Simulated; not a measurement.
Two isomers of CH9NSiSn: A = `C[SiH2][NH][SnH3]`, B = `[CH3][SnH2][NH][SiH3]`.

Program: an electronic-structure code. Geometries: PBE0-D4/def2-TZVP. ΔE: electronic, gas phase. CCSD(T)/CBS adds triple-zeta CCSD(T) − MP2 to the extrapolated MP2 energy (def2 sets, frozen cores). Functionals use def2-TZVPP. B3LYP here is the variant with VWN-RPA as its local correlation; programs differ in this. Elements past krypton have def2 core potentials. For Sn outer-core shells are correlated without core-valence functions, which leaves a few kJ/mol of doubt a bond. Each species was taken in one conformer, which may not be the lowest.

(1) Which is lower in electronic energy at CCSD(T)/CBS, and by how much? (Best estimate.)

(2) Give E(B) − E(A) in kJ/mol with PBE0-D4, B2PLYP, PBE-D4, CCSD/def2-TZVPP, MP2/def2-TZVPP, r2SCAN-D4, B3LYP. (An estimate is asked.)

Largest T1 diagnostic: 0.012.

## Answers

(1) Computed: A, by 10.2 kJ/mol.

(2) The calculation gave: PBE0-D4 17.6, B2PLYP 12.3, PBE-D4 16.3, CCSD/def2-TZVPP 12.9, MP2/def2-TZVPP 9.9, r2SCAN-D4 18.0, B3LYP 13.1. None reverses the order clearly.

Wall-clock times of runs on species here (13 atoms): PBE-D4/def2-TZVPP single point (2 runs), 3.2 s each; CCSD(T)/def2-TZVPP single point (2 runs), 5.6 to 5.8 min each. They ran on 4 threads of Arm Neoverse V1 or Arm Neoverse V2. The hosts were shared with other jobs. The program was a development build.
